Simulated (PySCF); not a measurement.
**What settings do to a single point of [Pb(CH3)]+**

The sound run of [Pb(CH3)]+ (singlet) uses PySCF 2.14.0, RKS B3LYP, Pb def2-SVP with ECP60, C def2-SVP, H def2-SVP; non-relativistic Hamiltonian with scalar-relativistic core potentials where named; density fitting; no spin-orbit coupling, grid (50, 194), threshold 1e-8 Eh and 55 cycles, at the relaxed geometry:

```xyz
5

Pb    0.0000    0.0000   -0.0458
C     0.0000    0.0000    2.2142
H    -1.0384    0.0000    2.5903
H     0.5192   -0.8993    2.5903
H     0.5192    0.8993    2.5903
```

There Pb1 has a Mulliken charge of 1.02 e and the dipole about the centre of mass is 0.66 D. Each run below changes one thing and starts from free metal ions and neutral atoms unless it says otherwise; with 55 cycles, smearing, a level shift and second-order steps follow where DIIS fails, and their cycles count. Energy shifts count from the sound run.

| change | outcome | cycles | energy shift (eV) | largest force component (eV/Å) | charge on Pb1 (e) | dipole about the centre of mass (D) |
| --- | --- | --- | --- | --- | --- | --- |
| start from the bare core Hamiltonian, limit 56 cycles | converged | 12 | 0.0000 | 0.01 | 1.02 | 0.66 |
| H4 put 0.8 Å from Pb1, limit 56 cycles | converged | 13 | 38.88 | 148.49 | 1.37 | 1.21 |
| threshold 1e-05 | converged | 9 | 0.0000 | 0.01 | 1.02 | 0.66 |
| all coordinates × 1.05 | converged | 12 | 0.20 | 1.48 | 1.04 | 0.40 |

Task: How does the run with this change end: grid (30, 86)?

Result: outcome converged, cycles 11, energy shift (eV) -0.0043, largest force component (eV/Å) 0.02, charge on Pb1 (e) 1.02, dipole about the centre of mass (D) 0.66.

Unsound on purpose, so not properties of the compound: H4 put 0.8 Å from Pb1, limit 56 cycles.

Forces carry noise of the integration grid, about 0.01 to 0.03 eV/Å.

Cost: 7 timed runs behind this (inputs of 5 atoms) took 0.7 to 4.5 s of wall time each (median 1.5 s), on 2 threads of Intel Xeon Platinum 8488C (Sapphire Rapids). The hosts were shared with other jobs.
